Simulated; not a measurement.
Results of a calculation; reference values are marked as such.
Species: Cm61+. Configuration: [Ar] 3d10 4s2 4p5.

Code: a radial shooting solver on a logarithmic mesh with Libxc functionals. Model: non-relativistic Kohn-Sham, LDA (Slater exchange, Perdew-Wang correlation), spin-unpolarised, spherical densities, point nucleus; relativity is left out, which matters for an element this heavy.

Energy parts (eV):
total: -688792.17
kinetic: 688694.94
electron-nucleus: -1487226.96
Hartree: 118129.67
exchange-correlation: -8389.82

Orbitals (lengths in bohr, moments of r in powers of bohr; r(max) is where P^2 peaks):
\begin{tabular}{lrrrr}
orbital & occ. & eigenvalue (eV) & <r^4> & r(max) \\ \hline
1s & 2 & -113287.3 & 2.764e-07 & 0.01046 \\
2s & 2 & -22763.46 & 0.00004255 & 0.05650 \\
2p & 6 & -22183.22 & 0.00002627 & 0.04368 \\
3s & 2 & -8285.809 & 0.001237 & 0.1508 \\
3p & 6 & -8012.002 & 0.001057 & 0.1410 \\
3d & 10 & -7512.136 & 0.0006533 & 0.1094 \\
4s & 2 & -4155.369 & 0.01528 & 0.3064 \\
4p & 5 & -4030.042 & 0.01463 & 0.3003 \\
\end{tabular}

The highest occupied level is 4p at -4030.0 eV. For comparison, the ionisation energy in NIST's Atomic Spectra Database is 4156 eV (theoretical). In exact Kohn-Sham theory the highest level is minus the ionisation energy, but local and semilocal functionals leave it too shallow, through self-interaction and a potential that decays too fast; potentials with the right tail come closer.

Beside tabulated values, note that spin-unpolarised runs miss the spin-polarisation part of the exchange energy of open shells.

The run behind this took 0.06 s (wall time) on one thread (processor not recorded).
